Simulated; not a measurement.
Species: U2+. Configuration: [Rn] 5f4.

All-electron calculation, scalar-relativistic Kohn-Sham, LDA (Slater exchange, Perdew-Wang correlation), spin-polarised, spherical densities, point nucleus; open shells are filled with parallel spins first (spin-orbit coupling, left out, can overturn this in heavy ions). Program: a radial shooting solver on a logarithmic mesh with Libxc functionals.

Energy parts (hartree):
| part | energy |
|---|---|
| total | -27964.5099 |
| kinetic | 32923.3508 |
| electron-nucleus | -70811.4072 |
| Hartree | 10381.5559 |
| exchange-correlation | -458.0094 |

Orbitals (lengths in bohr, moments of r in powers of bohr; r(90%) holds 90 % of the orbital's charge):
orbital  occ.  eigenvalue (hartree)      <r>       <r^4>  r(90%)   <1/r>
1s down     1             -4264.156  0.01364   1.955e-07  0.0253   123.0
1s up       1             -4264.156  0.01364   1.955e-07  0.0253   123.0
2s up       1             -797.5899  0.05730  0.00002679  0.0895   28.96
2s down     1             -797.5894  0.05730  0.00002679  0.0895   28.96
2p up       3             -662.4867  0.05341  0.00002443  0.0874   24.15
2p down     3             -662.4862  0.05341  0.00002443  0.0874   24.15
3s up       1             -201.5950   0.1479   0.0009461   0.217   10.67
3s down     1             -201.5838   0.1479   0.0009461   0.217   10.67
3p up       3             -164.1167   0.1522    0.001130   0.228   9.315
3p down     3             -164.1051   0.1522    0.001130   0.228   9.316
3d up       5             -131.6701   0.1384   0.0008718   0.214   8.646
3d down     5             -131.6609   0.1384   0.0008717   0.214   8.646
4s up       1             -51.57317   0.3203     0.01916   0.458   4.656
4s down     1             -51.56466   0.3203     0.01916   0.458   4.655
4p up       3             -39.33554   0.3452     0.02668   0.498   4.091
4p down     3             -39.32774   0.3452     0.02667   0.498   4.091
4d up       5             -27.05243   0.3582     0.03356   0.530   3.696
4d down     5             -27.04393   0.3582     0.03353   0.530   3.696
4f up       7             -14.02319   0.3547     0.03882   0.550   3.352
4f down     7             -14.01116   0.3546     0.03873   0.550   3.353
5s up       1             -11.73596   0.6671      0.3473   0.942   2.099
5s down     1             -11.69604   0.6662      0.3452   0.940   2.103
5p up       3              -7.95176   0.7525      0.5782    1.07   1.807
5p down     3              -7.89984   0.7511      0.5738    1.07   1.811
5d up       5              -3.99129   0.8873       1.216    1.29   1.492
5d down     5              -3.92617   0.8851       1.207    1.29   1.497
6s up       1              -2.17447    1.480       8.610    2.10  0.8894
6s down     1              -2.10170    1.487       8.819    2.12  0.8847
6p up       3              -1.28237    1.831       21.08    2.64  0.7041
6p down     3              -1.22318    1.850       22.20    2.68  0.6956
5f up       4              -0.52465    1.522       18.97    2.51  0.8878
5f down     0              -0.45730    1.574       23.82    2.64  0.8699

The highest occupied level is 5f up at -14.277 eV. Summed over all electrons, <r^2> = 58.11 bohr^2, which gives a Langevin (diamagnetic) susceptibility term of -46 x 10^-6 cm^3/mol. Spin moment in Bohr magnetons: 4.

The calculation behind this took 0.38 s (wall time) on one thread (processor not recorded).
